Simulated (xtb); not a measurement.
C₄H₉, charge +1, singlet, geometry from GFN2-xTB, atoms displaced at random by about 0.06 Å a coordinate; GFN2-xTB run with xtb.

This input is right and runs as meant.

Input for xtb:
```
$ xtb mol.xyz --gfn 2 --chrg 1 --uhf 0 --opt --json

# file mol.xyz
13

C     -0.37265707     1.37853432     0.20667047
C     -0.02730989    -0.04317689    -0.08033038
C      1.33529508    -0.38374494     0.28944053
C     -0.84228599    -1.00177355    -0.51720309
H      0.17031787     2.06652293    -0.34460769
H     -0.16675608     1.61224522     1.33069548
H     -1.43239018     1.49817710    -0.00392493
H      1.70021943    -0.83223631    -0.66883573
H      1.33398526    -1.19507583     1.08501812
H      2.06021235     0.46852437     0.57703048
H     -1.33878002    -0.66114249    -1.38402225
H     -0.55052037    -2.05020337    -0.61343299
H     -1.78580542    -0.95526296     0.28451330
```

It converges to -12.68290 Eh.

Edit:
```diff
-$ xtb mol.xyz --gfn 2 --chrg 1 --uhf 0 --opt --json
+$ xtb mol.xyz --gfn 3 --chrg 1 --uhf 0 --opt --json
```

Task: Predict the outcome of the edited job.

Result: --gfn 3 names no method. The program accepts it and gives the same energy as the correct input, -12.68290 Eh, so here the slip does no harm.

Edit:
```diff
-$ xtb mol.xyz --gfn 2 --chrg 1 --uhf 0 --opt --json
+$ xtb mol.xyz --gfn 2 --chrg 1 --uhf 0 --opt --solvent --json
```

Task: Predict the outcome of the edited job.

Result: An option is misspelt. The program ignores the option; the run is otherwise unchanged.

Edit:
```diff
-$ xtb mol.xyz --gfn 2 --chrg 1 --uhf 0 --opt --json
+$ xtb mol.xyz --gfn 2 --chrg 1 --uhf 0 --opt --cycles 2 --json
```

Task: What does the program do after this edit?

Result: --cycles 2 stops the optimiser early. The run doesn't converge: `*** FAILED TO CONVERGE GEOMETRY OPTIMIZATION IN 2 ITERATIONS ***`.
